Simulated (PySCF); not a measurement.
Series: inverted singlet-triplet and singlet-fission chromophores. All species are isolated molecules in the gas phase. Each species was relaxed from one start; no search for lower structures was made at this level. Strings in code marks are SMILES.

The numbers are results of B3LYP-D3(BJ)/def2-SVP // PBE-D3(BJ)/def2-SVP (PySCF 2.14.0), not measurements. B3LYP has the VWN-RPA correlation part, as in Gaussian. 

```tsv
species	dipole moment (D)	HOMO–LUMO gap (eV)
pentalene `C1=CC2=CC=CC2=C1`	0.00	2.42
azulene `c1ccc2cccc-2cc1`	1.08	3.28
calicene `C1=CC(=C2C=C2)C=C1`	4.64	3.77
sesquifulvalene `C1=CC=CC(=C2C=CC=C2)C=C1`	3.76	2.91
```
